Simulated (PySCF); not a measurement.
From one molecule to another.

First species: Ru(C5H4Me)(dmpd), C13H18Ru (singlet state).
SMILES: `C[C]12=[CH2]->[Ru+2]<-1345678(<-[CH2]=[C]->3(C)[CH-]->42)<-[cH]1[cH]->5[cH]->6[c-]->7(C)[cH]->81`

Second species: C2H11Ge2NSi.
Cartesian coordinates in Å at the PBE0-D3(BJ)/def2-SVP level; atoms count from 1:
```xyz
17
C2H11Ge2NSi angstrom
C     -1.730   -1.372   -0.013
N     -2.240   -0.290    0.774
C     -1.854    0.899    0.583
Ge    -0.538    1.600   -0.733
Ge     1.732    1.138   -0.003
Si     2.079   -1.187    0.383
H     -2.565   -1.868   -0.533
H     -1.289   -2.128    0.656
H     -0.971   -1.085   -0.769
H     -2.293    1.671    1.240
H     -0.767    3.123   -0.793
H     -0.760    1.023   -2.146
H      2.741    1.655   -1.050
H      1.991    1.904    1.312
H      1.739   -1.969   -0.846
H      3.504   -1.456    0.747
H      1.202   -1.645    1.503
```

Levels: wB97X-D/def2-SVPD for HOMO energy, LUMO energy, HOMO–LUMO gap and static isotropic polarisability; TDDFT wB97X-D/def2-SVPD for lowest singlet excitation; TDA wB97X-D/def2-SVPD for lowest triplet excitation (Tamm–Dancoff). Geometries: PBE0-D3(BJ)/def2-SVP. Each structure is a single optimised conformer of the isolated species (atoms past krypton carry core potentials, spin–orbit coupling is left out); the electronic structure was computed with PySCF and density fitting.

The conformers computed, where there is a choice (atom-mapped SMILES and torsion angles):
- `[CH3:1]/[N:2]=[CH:3]\[GeH2:4][GeH2:5][SiH3:6]`: N2–C3–Ge4–Ge5 -77°, C3–Ge4–Ge5–Si6 56°

| property | column X | column Y |
| --- | --- | --- |
| HOMO energy | -8.67 eV | -7.45 eV |
| LUMO energy | 0.71 eV | 1.89 eV |
| HOMO–LUMO gap | 9.38 eV | 9.34 eV |
| lowest singlet excitation | 4.18 eV | 3.87 eV |
| lowest triplet excitation (Tamm–Dancoff) | 3.48 eV | 3.49 eV |
| static isotropic polarisability | 130.1 au | 173.6 au |

Q: Which column belongs to which species?

A: Column X is the second species and column Y the first. The first has 32 atoms and 140 electrons, the second 17 and 108.

Q: How does each property change from the first species to the second?

A: HOMO energy -1.22 eV; LUMO energy -1.18 eV; HOMO–LUMO gap +0.04 eV; lowest singlet excitation +0.31 eV; lowest triplet excitation (Tamm–Dancoff) -0.01 eV; static isotropic polarisability -43.5 au.

On the first: The principal polarisabilities are 155.5, 171.7 and 193.5 au; their mean is the isotropic value. The vertical singlet–triplet gap S1 − T1 is 0.38 eV (TDDFT singlet less Tamm–Dancoff triplet; S1: HOMO−1→LUMO, weight 0.74; T1: HOMO−1→LUMO, weight 0.53). Atoms past krypton carry effective core potentials; spin–orbit coupling is left out.

On the second: No computed singlet falls in the visible range (750 to 380 nm, 1.65 to 3.26 eV); S1 lies 0.92 eV above its blue end. The principal polarisabilities are 106.0, 139.5 and 144.7 au; their mean is the isotropic value. Relativistic effects, spin–orbit coupling among them, are left out although an element past zinc is present.

Time and hardware: of two timed runs behind this (TDDFT wB97X-D/def2-SVPD; inputs of 17 to 32 atoms), the shorter took 2.9 min of wall time and the longer 6.4 min, on 1 to 2 threads of AMD EPYC 9R45 or Arm Neoverse N1. The hosts were shared with other jobs, which can slow a run.
